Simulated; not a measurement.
The numbers below are computed, except where a source is named.
Isoelectronic series with 4 electrons, all held in the configuration [He] 2s2, which need not be the ground one along the series. Level of theory: scalar-relativistic Kohn-Sham, r2SCAN, spin-polarised, spherical densities, finite nucleus; meta-GGA in the generalised Kohn-Sham scheme; Fermi nuclear charge, rms radius of each element as measured or else 0.836 A^(1/3) + 0.57 fm (a radial shooting solver on a logarithmic mesh with Libxc functionals). Total energies (hartree) and orbital eigenvalues (eV):

| ion | E (hartree) | 2s | 1s |
|---|---|---|---|
| Be | -14.65204 | -5.7467 | -108.6360 |
| Mg8+ | -162.34245 | -310.5003 | -1581.221 |
| Ca16+ | -472.00332 | -1056.527 | -4815.423 |
| Ni24+ | -947.09223 | -2253.661 | -9845.088 |
| Kr32+ | -1593.09799 | -3918.830 | -16725.83 |
| Ru40+ | -2417.84604 | -6076.529 | -25537.26 |
| Te48+ | -3431.98035 | -8760.398 | -36387.77 |
| Nd56+ | -4649.7007 | -12015.65 | -49421.93 |
| Er64+ | -6089.7532 | -15902.59 | -64830.22 |
| Os72+ | -7777.2860 | -20502.48 | -82867.77 |
| Po80+ | -9746.0965 | -25925.88 | -103876.1 |
| U88+ | -12042.0884 | -32325.39 | -128316.5 |
| Fm96+ | -14732.4793 | -39924.37 | -156863.2 |

Run times: 13 timed runs behind this needed 0.06 to 0.12 s of wall time each (median 0.07 s), on one thread (processor not recorded).
